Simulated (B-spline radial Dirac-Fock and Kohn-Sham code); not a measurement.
**Atomic dubnium: differential elastic cross section for electrons at 50 eV**

Method: relativistic (Dirac) partial waves in the static field of the Dirac-Fock atom with Furness-McCarthy exchange, without polarisation or absorption potentials. Computed with a radial B-spline solver. Below a few hundred eV the neglected polarisation potential matters, most of all at small angles.

Input file task.json (cfg lists n, l and occupation; rrms is the nuclear radius in fm):

```json
{"items": [{
  "Z": 105,
  "q": 0,
  "cfg": [[1, 0, 2], [2, 0, 2], [2, 1, 6], [3, 0, 2], [3, 1, 6], [3, 2, 10], [4, 0, 2], [4, 1, 6], [4, 2, 10], [4, 3, 14], [5, 0, 2], [5, 1, 6], [5, 2, 10], [5, 3, 14], [6, 0, 2], [6, 1, 6], [6, 2, 3], [7, 0, 2]],
  "A": 268,
  "rrms": 5.9599,
  "do": "elastic",
  "energies": [[50, 0]],
  "theta": [0, 1, 2, 3, 5, 7, 10, 15, 20, 25, 30, 40, 50, 60, 70, 80, 90, 100, 110, 120, 130, 140, 150, 160, 170, 180]
}]}
```

Run with: `python xray2_run.py task.json out`

```tsv
θ (°)	dσ/dΩ (a₀²/sr)	Sherman function
0	102	0.000
1	102	0.001
2	101	0.001
3	99.3	0.002
5	94.7	0.003
7	88.3	0.005
10	76.4	0.008
15	54.5	0.017
20	35.5	0.032
25	22.1	0.060
30	14.0	0.101
40	6.99	0.189
50	3.82	0.246
60	1.51	0.284
70	0.381	-0.153
80	0.462	-0.886
90	0.920	-0.615
100	1.02	-0.522
110	0.715	-0.532
120	0.313	-0.616
130	0.0569	-0.894
140	0.0442	0.268
150	0.360	0.033
160	1.01	-0.008
170	1.71	-0.008
180	2.02	0.000
```

Task: What integrated cross sections go with this distribution?

Result: The total elastic cross section is 51.9 a₀², the first transport cross section 11.4 a₀² and the second, weighted with (3/2) sin²θ, 19.3 a₀². The mean deflection is ⟨1 − cos θ⟩ = 0.220, and 7.1 % of the collisions scatter beyond 90°.

On this grid of angles the cross section has minima near 70°, 140°, from interference among the few low partial waves with large phase shifts.
